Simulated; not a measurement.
`C[Si](C)(S)S` + `[OH][Hf]([OH])([Cl])[Cl]` → `C[O][Hf]([OH])([Cl])[Cl]` + `C[SiH](S)S`  (substitution at a C–Si bond)

Isolated molecules relaxed with PBE0-D4/def2-TZVP; ΔE leaves out vibrations. CCSD(T)/CBS is the MP2 limit (def2-TZVPP, def2-QZVPP) plus CCSD(T) − MP2 in def2-TZVPP, frozen cores. DFT in def2-TZVPP. B3LYP here is the variant with VWN-RPA as its local correlation; programs differ in this. Elements past krypton have def2 core potentials. For Hf outer-core shells are correlated without core-valence functions, which leaves a few kJ/mol of doubt a bond. One conformer a species, not always the lowest.

```csv
level,ΔE (kJ/mol),difference from CCSD(T)/CBS
PBE-D4,86.8,-6.0
r2SCAN-D4,90.5,-2.3
PBE0-D4,89.8,-3.0
B3LYP-D4,84.2,-8.6
ωB97M-V,92.9,0.1
B2PLYP,82.6,-10.2
PBE,82.3,-10.5
PBE0,85.9,-6.9
B3LYP,77.0,-15.8
MP2/def2-TZVPP,93.9,1.1
CCSD/def2-TZVPP,85.7,-7.1
CCSD(T)/def2-TZVPP,86.5,-6.3
HF/def2-QZVPP,72.5,-20.3
MP2/def2-QZVPP,97.4,4.6
SCS-MP2/def2-QZVPP,88.8,-4.0
CCSD/CBS(def2),92.0,-0.8
CCSD(T)/CBS,92.8,0
```

Largest T1 diagnostic among the species: 0.014.

In def2-TZVPP, CCSD(T) changes the Hartree–Fock value by +13.6 kJ/mol (the triples alone add +0.8 kJ/mol) and MP2 changes it by +21.0 kJ/mol. From PBE to PBE0 (25 % exact exchange), in def2-TZVPP and without D4, ΔE moves by +3.6 kJ/mol. The D4 term adds +7.2 kJ/mol with B3LYP and +3.9 kJ/mol with PBE0; it sums over pairs of atoms, weighted by their polarisabilities, and B3LYP, whose exchange is more repulsive, gets the larger term.

CCSD(T)/CBS has its own doubt, a few kJ/mol and more with outer-core shells, so smaller differences from it don't rank the levels.

Wall-clock times of runs on species here (7 to 13 atoms): PBE-D4/def2-TZVPP single point (4 runs), 1.6 to 4.8 s each on 2 to 4 threads, plus one NVIDIA H100 GPU for one of the runs; CCSD(T)/def2-TZVPP single point (4 runs), 6 s to 8.5 min each on 2 to 4 threads, plus one NVIDIA H100 GPU for one of the runs. They ran on various AMD EPYC and Arm Neoverse processors. The hosts and some GPUs were shared with other jobs. The program was a development build.
